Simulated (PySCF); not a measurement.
Geometry:
```
atom   x (Å)   y (Å)   z (Å)
  O1   2.546  -0.979  -0.753
  N2   2.026  -0.059  -0.167
  O3   2.592   0.877   0.360
  C4   0.598  -0.051  -0.072
  C5  -0.243   0.837   0.535
  C6  -1.547   0.320   0.300
  C7  -1.373  -0.827  -0.426
  O8  -0.069  -1.054  -0.653
  H9   0.058   1.731   1.073
 H10  -2.495   0.742   0.627
 H11  -2.063  -1.559  -0.837
```

Geometry: PBE0-D3(BJ)/def2-SVP; GIAO shifts from PySCF, gas phase, non-relativistic, averaged over equivalent atoms.

At PBE0/cc-pVTZ (282 basis functions, 39 s wall time on 1 thread of an Arm Neoverse V2, shared host):
| atoms | δ (ppm) |
| --- | --- |
| O1/O3 | 593.8 |
| O8 | 296.5 |
| N2 | 373.8 |
| C4 | 157.5 |
| C7 | 145.9 |
| C6 | 116.8 |
| C5 | 115.5 |
| H9 | 7.42 |
| H11 | 7.40 |
| H10 | 6.69 |

Referencing at the same level of theory: $^{17}$O (σ = 334.84 ppm) against H2O; NH3 for $^{15}$N (σ = 266.77 ppm); $^{13}$C (σ = 187.29 ppm), $^{1}$H (σ = 31.29 ppm) against TMS.

Q: Predict the values at PBE0/IGLO-III on the same geometry.

A: 
```json
{"atoms": "O1/O3", "δ at PBE0/IGLO-III": "603.8", "change": "+10.0"}
{"atoms": "O8", "δ at PBE0/IGLO-III": "297.3", "change": "+0.8"}
{"atoms": "N2", "δ at PBE0/IGLO-III": "379.0", "change": "+5.2"}
{"atoms": "C4", "δ at PBE0/IGLO-III": "162.3", "change": "+4.8"}
{"atoms": "C7", "δ at PBE0/IGLO-III": "150.6", "change": "+4.7"}
{"atoms": "C6", "δ at PBE0/IGLO-III": "120.3", "change": "+3.5"}
{"atoms": "C5", "δ at PBE0/IGLO-III": "119.6", "change": "+4.1"}
{"atoms": "H9", "δ at PBE0/IGLO-III": "7.47", "change": "+0.05"}
{"atoms": "H11", "δ at PBE0/IGLO-III": "7.47", "change": "+0.07"}
{"atoms": "H10", "δ at PBE0/IGLO-III": "6.67", "change": "-0.02"}
```

Referencing at the same level of theory: H2O for $^{17}$O (σ = 327.19 ppm); NH3 for $^{15}$N (σ = 260.55 ppm); $^{13}$C (σ = 183.78 ppm) and $^{1}$H (σ = 31.37 ppm) vs TMS.

The largest change is at O1/O3 (oxygen bonded to N). Cost: 310 basis functions, 43 s wall time on 1 thread of an Arm Neoverse V2, shared host. The order of the carbon signals is the same at both levels.

Unscaled 17O shifts of doubly bonded oxygen tend to come out too high, by tens of ppm or more. Experimental scales use liquid or dissolved standards, which lie at an offset from isolated NH3 (liquid NH3: subtract about 20 ppm) and H2O (liquid H2O: subtract about 36 ppm). Unscaled 15N shifts of sp2 nitrogen come out 20 to 40 ppm too high even then.
